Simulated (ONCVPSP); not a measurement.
Cutoff test, francium (Fr), ONCV

ONCVPSP 4.0.1 input, shortened (lines: element, Z, core and valence counts, functional; n l f; lmax; l rc ep ncon nbas qcut; lloc lpopt rc5 dvloc0; l nproj debl; icmod fcfact rcfact), PBE, scalar-relativistic:

```
  Fr 87.00   13    3        4      upf
    1    0    2.00
    2    0    2.00
    2    1    6.00
    3    0    2.00
    3    1    6.00
    3    2   10.00
    4    0    2.00
    4    1    6.00
    4    2   10.00
    4    3   14.00
    5    0    2.00
    5    1    6.00
    5    2   10.00
    6    0    2.00
    6    1    6.00
    7    0    1.00
    2
    0    3.20    0.00    4    7    3.60
    1    2.35    0.00    3    8    3.50
    2    3.45    0.23    4    9    2.50
    4    5    1.95    6.00
    0    2    2.40
    1    2    0.80
    2    3    0.50
    0    0.00    0.00
```

In the d channel the program set the typed energies aside and used 0.050, 0.550, 1.050 Ha.

Task: For each optimised wave give the share of its norm inside rc, the residual kinetic energy above qcut (Ha) and the cutoffs (Ha) for errors of 10, 1, 0.1 and 0.01 mHa per electron.

Result:

```tsv
wave	norm inside rc	residual KE	10 mHa	1 mHa	0.1 mHa	0.01 mHa
6s	0.981	3.6e-06	1.5	3.5	5.0	6.0
7s	0.089	1.2e-05	1.2	3.3	5.2	7.3
6p	0.600	7.1e-04	2.3	5.6	36.4	66.1
p projector 2	0.156	8.2e-04	2.5	5.8	13.0	37.2
d projector 1	0.482	3.1e-04	1.9	2.7	4.3	16.9
d projector 2	0.320	1.3e-03	2.3	3.3	5.7	12.2
d projector 3	0.194	2.1e-03	2.6	3.5	6.2	11.6
```

The occupied waves need 5.6 Ha and 36 Ha for 1 and 0.1 mHa.

Run time: the ONCVPSP run behind this took 5.5 s (wall time) on one thread (processor not recorded).
